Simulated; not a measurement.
Reactions of C7H6O, SMILES `O=Cc1ccccc1`.

Program: an electronic-structure code. Geometries: PBE0-D4/def2-TZVP. ΔE: electronic, gas phase. CBS: MP2 limit from def2 TZ/QZ plus the TZ coupled-cluster correction, frozen cores. This one scheme is used for every species. Functionals use def2-TZVPP. One conformer a species, not always the lowest.

```json
{"reaction": "`O=Cc1ccccc1` + `C#N` → `N#CC=O` + `c1ccccc1`", "CCSD(T)/CBS(def2) (kJ/mol)": "39"}
{"reaction": "`O=Cc1ccccc1` + `O[SiH2][SiH2]O` → `O=CO[SiH2][SiH2]O` + `c1ccccc1`", "CCSD(T)/CBS(def2) (kJ/mol)": "?"}
{"reaction": "`O=Cc1ccccc1` + CH₃OH → `COc1ccccc1` + `C=O`", "CCSD(T)/CBS(def2) (kJ/mol)": "63"}
{"reaction": "`O=Cc1ccccc1` + `N=O` → `O=Nc1ccccc1` + `C=O`", "CCSD(T)/CBS(def2) (kJ/mol)": "18"}
```

Task: Fill in the missing values. (An estimate is asked.)

Result: the program gave: `O=Cc1ccccc1` + `O[SiH2][SiH2]O` → `O=CO[SiH2][SiH2]O` + `c1ccccc1`: -34.9 kJ/mol.

Largest T1 diagnostic: 0.016, for `N#CC=O`.

Wall-clock times of runs on species here: PBE0-D4/def2-TZVP vibrational analysis (8 runs), 3.6 s to 4.5 min each. They ran on 2 threads of AMD EPYC 7R13 or Arm Neoverse V2 (where recorded), plus one NVIDIA H100 GPU for 2 of the runs. Some shared hosts and GPUs; development build.
